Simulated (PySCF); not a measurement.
Checking a proposed structure

A compound C3H7NO2Si2 gives the data below (simulated from a calculation) and was assigned the structure `CC1=N[Si@@H](O[SiH3])C1=O`.

¹³C{¹H} NMR (computed): δ 240.1 (C), 195.0 (C), 28.0 (CH3).

¹H NMR (300 MHz, computed): δ 5.40 (s, 2H), 5.22 (s, 2H), 2.43 (s, 3H).

[PySCF 2.14: shieldings: GIAO PBE0/pcSseg-1; GFN2-xTB structure; rapidly exchanging positions averaged; single conformer; non-relativistic Hamiltonian; no solvent model]

Referencing at the same level of theory: TMS for ¹H, ¹³C.

**Question.** Compare with the shifts computed for the proposed structure, pairing carbons in order of shift.

**Answer.** Mapped SMILES: `[CH3:1][C:2]1=[N:3][Si@@H:4]([O:5][SiH3:6])[C:7]1=[O:8]`; H(Xn) means a hydrogen on atom n.

| atom | computed for proposal | given list | difference |
| --- | --- | --- | --- |
| C7 | 216.8 | 240.1 | -23.3 |
| C2 | 210.1 | 195.0 | +15.1 |
| C1 | 19.7 | 28.0 | -8.3 |

The rms difference is 16.7 ppm and the largest -23.3 ppm at C7 (carbonyl carbon). The proposal doesn't fit.

**Question.** Which isomer fits?

**Answer.** SMILES N1=C(C)C(=O)[SiH2]O[SiH2]1.

- Carbon types of the structure: 2 × C, 1 × CH3, leaving 4 H on heteroatoms.
- δC 240.1: carbonyl carbon.
- δC 195.0: C=N carbon.
- δC 28.0: methyl carbon; saturated and bonded to C and H only.
- δH 5.40: hydrogen on a silicon bonded to N, O, in a 6-membered ring.

Other isomers checked: N#C[C@@]([SiH3])(C=O)O[SiH3] (rms 55.5 ppm); C[Si@]([SiH3])(C#N)OC=O (rms 60.0 ppm).

This is the structure that produced the data.

Shifts are as computed. Against solution values, carbons near 30 ppm lie about +3 ppm off and those near 130 ppm about +5 ppm. Of 1309 compounds with measured shifts, 239 miss one by over three times the rms of a fit or turn the order of signals round; such compounds aren't used in these exercises. Multiplicities follow the n + 1 count of equivalent neighbours, as no J values were calculated; m marks all less simple cases, F and P coupling included.

Time and hardware: 4 timed runs behind this (PBE0/pcSseg-1 NMR shielding; inputs of 15 atoms) took 53 to 76 s of wall time each, on one thread of Arm Neoverse N1. The hosts were shared, so the times are rough.
